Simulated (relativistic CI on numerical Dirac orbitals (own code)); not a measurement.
**Electric-dipole lines of Rg XXXIV**

These numbers are calculated, not measured: Dirac-Coulomb-Breit CI, separate exchange-only KLI orbitals for each configuration, model QED (radiative potential, 1s self-energy scaled to tabulated hydrogen-like ionisation energies up to Z = 110 and extrapolated), unscaled Slater integrals (own radial code, finite nucleus).

CI space (outside the closed core [Kr] 4d10 4f14): 5s2 5p6 5d10, 5s2 5p6 5d9 5f, 5s2 5p6 5d9 6s, 5s2 5p6 5d9 5g, 5s2 5p5 5d10 5f, 5s2 5p6 5d9 6p, 5s2 5p5 5d10 5g, 5s 5p6 5d10 5f, 5s2 5p6 5d9 6d. Double excitations out of closed p, d and f shells are left out; levels of such configurations are missing from the list, as are those of other unlisted configurations, and high levels can miss mixing partners.

| λ vac (Å) | Lower | Upper | A (s⁻¹) | gf | Branching (%) |
| --- | --- | --- | --- | --- | --- |
| 31.151 | 5s2 5p6 5d9 5f 3H°_4 [16] | 5s2 5p5 5d10 5f 3G_3 [89] | 5.70e+12 | 5.81e+00 | 60.7 |
| 31.153 | 5s2 5p6 5d9 5f 3H°_5 [20] | 5s2 5p5 5d10 5f 3G_4 [95] | 5.49e+12 | 7.19e+00 | 58.4 |
| 39.036 | 5s2 5p6 5d10 1S_0 [1] | 5s2 5p6 5d9 6p 3D°_1 [29] | 3.06e+12 | 2.10e+00 | 98.9 |
| 46.135 | 5s2 5p6 5d10 1S_0 [1] | 5s2 5p6 5d9 5f 1P°_1 [25] | 1.09e+13 | 1.05e+01 | 100.0 |
| 55.359 | 5s2 5p6 5d9 5f 3D°_2 [5] | 5s2 5p6 5d9 5g 3G_3 [52] | 9.24e+11 | 2.97e+00 | 32.4 |
| 55.916 | 5s2 5p6 5d9 5f 3F°_3 [6] | 5s2 5p6 5d9 5g 3G_3 [52] | 1.10e+12 | 3.62e+00 | 38.8 |
| 56.066 | 5s2 5p6 5d9 5f 1D°_2 [9] | 5s2 5p5 5d10 5f 3D_3 [56] | 1.34e+12 | 4.42e+00 | 42.3 |
| 56.130 | 5s2 5p6 5d9 5f 3F°_3 [6] | 5s2 5p6 5d9 5g 3G_4 [50] | 8.72e+11 | 3.71e+00 | 41.7 |
| 56.909 | 5s2 5p6 5d9 5f 3G°_4 [7] | 5s2 5p6 5d9 5g 1H_5 [47] | 1.13e+12 | 6.01e+00 | 73.4 |
| 56.923 | 5s2 5p6 5d9 5f 3H°_4 [16] | 5s2 5p6 5d9 5g 3I_5 [63] | 1.47e+12 | 7.86e+00 | 97.0 |
| 56.951 | 5s2 5p6 5d9 5f 3F°_4 [10] | 5s2 5p5 5d10 5f 3F_4 [55] | 9.91e+11 | 4.34e+00 | 35.2 |
| 57.041 | 5s2 5p6 5d9 5f 3H°_5 [4] | 5s2 5p6 5d9 5g 3I_6 [46] | 1.44e+12 | 9.10e+00 | 96.8 |
| 57.605 | 5s2 5p6 5d9 5f 3F°_4 [10] | 5s2 5p6 5d9 5g 3G_5 [54] | 9.43e+11 | 5.16e+00 | 41.2 |
| 58.862 | 5s2 5p6 5d9 5f 3G°_4 [22] | 5s2 5p6 5d9 5g 3H_5 [68] | 1.34e+12 | 7.65e+00 | 88.0 |
| 58.943 | 5s2 5p6 5d9 5f 3H°_6 [8] | 5s2 5p6 5d9 5g 3I_7 [44] | 1.36e+12 | 1.06e+01 | 100.0 |
| 59.071 | 5s2 5p6 5d9 5f 3G°_5 [11] | 5s2 5p6 5d9 5g 3H_6 [48] | 1.25e+12 | 8.49e+00 | 88.3 |
| 59.080 | 5s2 5p6 5d9 5f 3H°_5 [20] | 5s2 5p6 5d9 5g 3I_6 [64] | 1.39e+12 | 9.43e+00 | 99.8 |
| 59.440 | 5s2 5p6 5d9 5f 3H°_5 [4] | 5s2 5p5 5d10 5f 3G_4 [41] | 9.09e+11 | 4.33e+00 | 83.4 |
| 60.198 | 5s2 5p6 5d9 5f 3H°_6 [8] | 5s2 5p5 5d10 5f 3G_5 [43] | 6.61e+11 | 3.95e+00 | 71.5 |
| 89.347 | 5s2 5p6 5d9 6s 3D_3 [14] | 5s2 5p6 5d9 6p 3F°_4 [30] | 5.49e+11 | 5.92e+00 | 100.0 |

Terms are leading LS components. Brackets give the number of a level in order of energy, since labels repeat. The list gives strong lines, with weight on those to low levels, without lines whose two gauges differ by over a factor of 2.5. Levels whose partners in the same complex of configurations lie outside the list can be far off, and so can their lines. Rates are taken at the computed energies, electric ones in the length gauge.

At this charge energies of transitions that change n are usually good to better than 1 %, and those within a shell (Δn = 0) to a few per cent.

LS names give the leading component of a level, which can be under half, so a name can repeat, a term be missing and a line seem to break the LS rules.

Timing: the run behind this took 1.4 s on one thread of Arm Neoverse N1. The host was shared with other jobs, which can slow a run.
